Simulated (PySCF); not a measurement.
Method: PySCF 2.14.0 with PBE-D3(BJ)/def2-TZVP // PBE0-D3(BJ)/def2-TZVP.

```python
import json, numpy as np
from pyscf import gto, dft
from fastk import lowrank_exchange
atoms = """
C      1.444477     0.011628    -0.176788
C      0.247722     0.002559    -0.286546
N     -1.082532    -0.006988    -0.474112
H      2.502316     0.019627    -0.078489
H     -1.562971     0.824053    -0.163680
H     -1.549017    -0.850882    -0.177369
"""
def scf(charge, spin, dm0=None):
    mol = gto.M(atom=atoms, basis='def2-tzvp', ecp={}, charge=charge, spin=spin, verbose=4, max_memory=1540)
    mf = dft.KS(mol, xc='pbe').density_fit(auxbasis="def2-universal-jkfit")
    mf.disp = 'd3bj'
    mf.grids.level = 3
    mf.conv_tol = 1e-8
    mf.max_cycle = 60
    mf.kernel(dm0)
    if not mf.converged:
        mf = mf.newton().run(mf.mo_coeff, mf.mo_occ).undo_soscf()
    return mf
mf = scf(0, 0)
lowrank_exchange(mf)  # same exchange matrices as the stock routine, built faster for response steps
e, occ = np.ravel(mf.mo_energy), np.ravel(mf.mo_occ)
ev = 27.211386245988
occupied, empty = np.sort(e[occ > 0]) * ev, np.sort(e[occ == 0]) * ev
print("highest occupied levels (eV):", np.round(occupied[-6:], 3))
print("lowest empty levels (eV):", np.round(empty[:6], 3))
res = dict(converged=bool(mf.converged), energy=mf.e_tot, dispersion=float(mf.get_dispersion()) if mf.do_disp() else 0.0, nlc=bool(mf.do_nlc()), nao=mf.mol.nao, cycles=mf.cycles,
           occupied=occupied[-8:].tolist(), empty=empty[:8].tolist(), dipole=mf.dip_moment().tolist(), s2=float(mf.spin_square()[0]),
           mulliken=mf.mulliken_pop(verbose=3)[1].tolist(), meta_lowdin=mf.mulliken_meta(verbose=3)[1].tolist())
mf.grids = dft.gen_grid.Grids(mf.mol).set(level=1).build()  # coarser grid for the response steps
res["stable_to_uks"] = bool(mf.stability(internal=False, external=True, return_status=True)[3])
json.dump(res, open("result.json", "w"))
```

Output (fastk is a local helper that only speeds up exchange builds; the second block of atomic charges is the meta-Löwdin one):

```
nuclear repulsion = 59.6880590135531
number of shells = 45
number of NR pGTOs = 162
number of NR cGTOs = 111
basis = def2-tzvp
ecp = {}

******** <class 'pyscf.df.df_jk.DFRKS'> ********
method = DFRKS
initial guess = minao
damping factor = 0
level_shift factor = 0
DIIS = <class 'pyscf.scf.diis.CDIIS'>
diis_start_cycle = 1
diis_space = 8
diis_damp = 0
SCF conv_tol = 1e-08
SCF conv_tol_grad = None
SCF max_cycles = 60
direct_scf = False
XC library pyscf.dft.libxc version 7.1.2
    S. Lehtola, C. Steigemann, M. J. T. Oliveira, and M. A. L. Marques,  SoftwareX 7, 1–5 (2018)
XC functionals = pbe
    J. P. Perdew, K. Burke, and M. Ernzerhof,  Phys. Rev. Lett. 77, 3865 (1996)
    J. P. Perdew, K. Burke, and M. Ernzerhof,  Phys. Rev. Lett. 78, 1396 (1997)
    J. P. Perdew, K. Burke, and M. Ernzerhof,  Phys. Rev. Lett. 77, 3865 (1996)
    J. P. Perdew, K. Burke, and M. Ernzerhof,  Phys. Rev. Lett. 78, 1396 (1997)
radial grids:
    Treutler-Ahlrichs [JCP 102, 346 (1995); DOI:10.1063/1.469408] (M4) radial grids

becke partition: Becke, JCP 88, 2547 (1988); DOI:10.1063/1.454033
grids dens level: 3
symmetrized grids: False
small_rho_cutoff = 0
Initial guess from minao.
tot grids = 71568
Calc dispersion correction with DFTD3.
Parameters: xc=pbe, version=d3bj, atm=False
init E= -132.872980110276
  HOMO = -0.278851336892867  LUMO = -0.0491336710810423  gap/eV = 6.25094
cycle= 1 E= -132.504594427638  delta_E= 0.368  |g|= 0.521  |ddm|= 2.51
  HOMO = -0.101182614704868  LUMO = 0.00571996641047079  gap/eV = 2.90897
cycle= 2 E= -132.417020462717  delta_E= 0.0876  |g|= 0.747  |ddm|= 2.29
  HOMO = -0.190233405719955  LUMO = 0.00621575391024123  gap/eV = 5.34565
cycle= 3 E= -132.551649210118  delta_E= -0.135  |g|= 0.29  |ddm|=  1.9
  HOMO = -0.197361036705821  LUMO = -0.00219198947829008  gap/eV = 5.31082
cycle= 4 E= -132.573481297837  delta_E= -0.0218  |g|= 0.0395  |ddm|= 0.215
  HOMO = -0.193653351064171  LUMO = -0.00101779403739602  gap/eV = 5.24188
cycle= 5 E= -132.573798745736  delta_E= -0.000317  |g|= 0.0116  |ddm|= 0.0779
  HOMO = -0.193490199307661  LUMO = -0.00117815154285114  gap/eV = 5.23308
cycle= 6 E= -132.573819703524  delta_E= -2.1e-05  |g|= 0.00498  |ddm|= 0.0132
  HOMO = -0.193554207655847  LUMO = -0.00106303673915133  gap/eV = 5.23795
cycle= 7 E= -132.573825110379  delta_E= -5.41e-06  |g|= 0.00048  |ddm|= 0.0052
  HOMO = -0.19353682098464  LUMO = -0.00108872843308381  gap/eV = 5.23678
cycle= 8 E= -132.573825171588  delta_E= -6.12e-08  |g|= 7.56e-05  |ddm|= 0.00111
  HOMO = -0.193530633309798  LUMO = -0.00108367905184466  gap/eV = 5.23675
cycle= 9 E= -132.573825173227  delta_E= -1.64e-09  |g|= 1.49e-05  |ddm|= 0.000134
  HOMO = -0.1935304343857  LUMO = -0.00108419994644648  gap/eV = 5.23673
Extra cycle  E= -132.573825173052  delta_E= 1.75e-10  |g|= 3.04e-05  |ddm|= 5.24e-05
converged SCF energy = -132.573825173052
highest occupied levels (eV): [-14.033 -13.192 -12.076  -8.721  -6.555  -5.266]
lowest empty levels (eV): [-0.03   0.236  1.356  1.86   2.034  2.912]
Calc dispersion correction with DFTD3.
Parameters: xc=pbe, version=d3bj, atm=False
Dipole moment(X, Y, Z, Debye): -1.71773, -0.02144,  0.87099
 ** Mulliken atomic charges  **
charge of    0C =     -0.47667
charge of    1C =      0.24068
charge of    2N =     -0.40492
charge of    3H =      0.14675
charge of    4H =      0.24708
charge of    5H =      0.24708
 ** Mulliken atomic charges  **
charge of    0C =     -0.29923
charge of    1C =      0.03446
charge of    2N =     -0.41839
charge of    3H =      0.16829
charge of    4H =      0.25743
charge of    5H =      0.25743
tot grids = 22896
rhf_real2complex: lowest eigs of H = [0.19277653 0.2022268  0.2398656 ]
<class 'pyscf.df.df_jk.DFRKS'> wavefunction is stable in the real -> complex stability analysis
rhf_external: lowest eigs of H = [0.14941349 0.16850034 0.17910987]
<class 'pyscf.df.df_jk.DFRKS'> wavefunction is stable in the RHF/RKS -> UHF/UKS stability analysis
```

Cost: very roughly 12 core-seconds.
